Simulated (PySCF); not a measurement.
# LrOCl at several levels of theory

Computed with PySCF 2.14.0 (density fitting, no spin-orbit coupling) at the geometry relaxed with PBE0:

```xyz
3
LrOCl (singlet)
Lr    0.1346    0.0000   -0.3861
O     1.5824    0.0000    0.7371
Cl   -1.9021    0.0000    0.9675
```

```json
{"level": "PBE0", "basis": "Lr Stuttgart RSC 1997 with ECP60, O def2-SVP, Cl def2-SVP", "state": "singlet", "HOMO (eV)": "-7.06", "gap (eV)": "3.87", "charge on Lr1 (e)": "0.75", "population of f-type functions on Lr1 (core shells left out)": "14.13", "dipole about the centre of mass (D)": "7.53", "largest force component (eV/Å)": "0.02"}
{"level": "BLYP", "basis": "the same", "state": "singlet", "HOMO (eV)": "-5.61", "gap (eV)": "1.65", "charge on Lr1 (e)": "0.56", "population of f-type functions on Lr1 (core shells left out)": "14.13", "dipole about the centre of mass (D)": "6.63", "largest force component (eV/Å)": "1.13"}
{"level": "PBE0", "basis": "Lr Stuttgart RSC 1997 with ECP60, O def2-TZVP, Cl def2-TZVP", "state": "singlet", "HOMO (eV)": "-7.04", "gap (eV)": "3.85", "charge on Lr1 (e)": "1.16", "population of f-type functions on Lr1 (core shells left out)": "14.04", "dipole about the centre of mass (D)": "7.53", "largest force component (eV/Å)": "0.12"}
```

Charges are Mulliken's, which hang on the basis. The relaxation used the grid (50, 194), these runs (75, 302) or, all-electron (x2c bases, spin-free X2C Hamiltonian), (99, 590).

Question: What does BP86 with Lr Stuttgart RSC 1997 with ECP60, O def2-SVP, Cl def2-SVP give here?

Answer: state singlet, HOMO (eV) -5.83, gap (eV) 1.93, charge on Lr1 (e) 0.61, population of f-type functions on Lr1 (core shells left out) 14.12, dipole about the centre of mass (D) 6.77, largest force component (eV/Å) 0.60. Time: 6.1 s on 2 threads of AMD EPYC 9R45 96-Core Processor (Zen 5), with other jobs on the host, from an already converged density.

In the first row's basis the gap widens with exact exchange: 1.6 to 1.9 eV for BLYP, BP86 (none); 3.9 eV for PBE0 (a fixed share).

No other spin state of this charge was computed.
